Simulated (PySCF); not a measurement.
Isomers of C4H10Se, one conformer each; single-point electronic energies without zero-point terms and without any empirical dispersion term.

Computed with PySCF at wB97X-D/def2-SVPD, non-relativistic, each on one gas-phase PBE0-D3(BJ)/def2-SVP geometry that isn't relaxed in the solvent. The solvent is an IEF-PCM continuum (van der Waals radii × 1.2). The model holds no explicit solvent molecules, cavitation or dispersion. Spin–orbit coupling is left out although an atom past zinc is present.

```
            isomer  relative energy, gas (kcal/mol)  dipole (D)
   `CC(C)(C)[SeH]`                              0.0        1.75
`CC[C@@H](C)[SeH]`                              1.3        1.72
      `C[Se]C(C)C`                              3.4        1.69
        `CCC[Se]C`                              4.0        1.70
```

**Question.** How do the relative energies look in dichloromethane (ε = 8.93)?

**Answer.** 
```tsv
isomer	relative energy, solvent (kcal/mol)	E(solvent) − E(gas) (kcal/mol)	dipole in solvent (D)
`CC(C)(C)[SeH]`	0.0	-2.5	2.38
`CC[C@@H](C)[SeH]`	1.4	-2.5	2.33
`C[Se]C(C)C`	3.1	-2.7	2.37
`CCC[Se]C`	3.7	-2.7	2.31
```

The order is unchanged. Conformers: `[CH3:1][CH2:2][C@@H:3]([CH3:4])[SeH:5]` with C1–C2–C3–C4 175°, C2–C3–Se5–H -171°; `[CH3:1][Se:2][CH:3]([CH3:4])[CH3:5]` with C1–Se2–C3–C4 -66°; `[CH3:1][CH2:2][CH2:3][Se:4][CH3:5]` with C1–C2–C3–Se4 179°, C2–C3–Se4–C5 70°. The gains span 0.2 kcal/mol, the gas-phase energies 4.0 kcal/mol.

Time and hardware: 8 timed runs behind this (TDDFT wB97X-D/def2-SVPD; inputs of 15 atoms) took 32 s to 1.9 min of wall time each (median 56 s), on one thread (processor not recorded).
